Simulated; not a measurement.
`CB(F)F` + NH₃ → `CB(N)F` + H–F  (ligand exchange at a B–F bond)

Isolated molecules relaxed with PBE0-D4/def2-TZVP; ΔE leaves out vibrations. CBS: MP2 limit from def2 TZ/QZ plus the TZ coupled-cluster correction, frozen cores. This one scheme is used for every species. DFT in def2-TZVPP. Each species was taken in one conformer, which may not be the lowest.

CCSD(T)/CBS gives +0.33 eV.

**Question.** Another level gave +0.34 eV. Which?
A. LDA (SPW92)/def2-TZVPP
B. r2SCANh-D4/def2-TZVPP
C. B97M-V/def2-TZVPP
D. PBE-QIDH/def2-TZVPP

**Answer.** D. PBE-QIDH 0.34, r2SCANh-D4 0.39, LDA (SPW92) 0.28, B97M-V 0.47 eV.

Largest T1 diagnostic among the species: 0.012.

The D4 term adds −0.04 eV with B3LYP and −0.02 eV with PBE0; it sums over pairs of atoms, weighted by their polarisabilities, and B3LYP, whose exchange is more repulsive, gets the larger term. At CCSD(T), def2-SVP lies +0.10 eV from the extrapolated value and def2-TZVPP +0.03 eV. In def2-TZVPP, CCSD(T) changes the Hartree–Fock value by −0.13 eV (the triples alone add −0.01 eV) and MP2 changes it by −0.17 eV.

B3LYP here is the variant with VWN-RPA as its local correlation; programs differ in this.

CCSD(T)/CBS has its own doubt, a few kJ/mol and more with outer-core shells, so smaller differences from it don't rank the levels.

Wall-clock times of runs on species here (2 to 9 atoms): CCSD(T)/def2-SVP single point (4 runs), 0.15 to 4 s each; PBE0-D4/def2-TZVP vibrational analysis (4 runs), 1.2 to 92 s each. They ran on 2 to 4 threads of AMD EPYC 7R13 or Arm Neoverse V1 (where recorded). Some hosts were shared, and the program was a development build.
